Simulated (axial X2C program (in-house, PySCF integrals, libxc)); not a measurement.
# Which molecule has these constants?

Computed with an in-house all-electron X2C program for linear molecules (integrals from PySCF), spin-free (one-electron X2C) or two-component (2c: spin–orbit coupling with atomic mean-field Coulomb and Gaunt terms, which also bring small scalar terms), in Dyall basis sets with cores contracted in-house; open shells are unrestricted.

A two-component PBE0 calculation in a Dyall 3-zeta basis gave Re = 3.786 Å, ωe = 110.9 cm⁻¹, De = 0.26 eV, Ω = 1/2.

Question: Which molecule is it?
A. RbB⁺
B. KB⁺
C. NaB⁺
D. FrB⁺
E. LiB⁺

Answer: D. The others have NaB⁺ 2.843 Å and 210.9 cm⁻¹ (Ω = 1/2); KB⁺ 3.343 Å and 148.7 cm⁻¹ (Ω = 1/2); RbB⁺ 3.517 Å and 128.3 cm⁻¹ (Ω = 1/2); LiB⁺ 2.463 Å and 338.9 cm⁻¹ (Ω = 1/2).

Each entry is the lowest single determinant of a limited PBE0 search at one distance. De goes to single-determinant-based atoms at the same level (for ions the charge split of lowest energy) and is withheld (n/a) where an atom does not fit its ground term or J level. Main or longest-lived isotopes. One determinant is a doubtful description, or other states lie close, for FrB⁺, KB⁺, RbB⁺; these need not be ground states, and all values refer to the states named. Some light 2c atoms are not at their ground J level, so De misses part of their lowering (0.04 eV or less). The functionals have no current term, which raises determinants with orbital currents.

Cost: 5 timed runs behind this (inputs of 2 atoms) needed 0.97 to 20 s of wall time each (median 2.9 s), on one thread of Arm Neoverse V2 (where recorded). Some hosts were shared with other jobs.
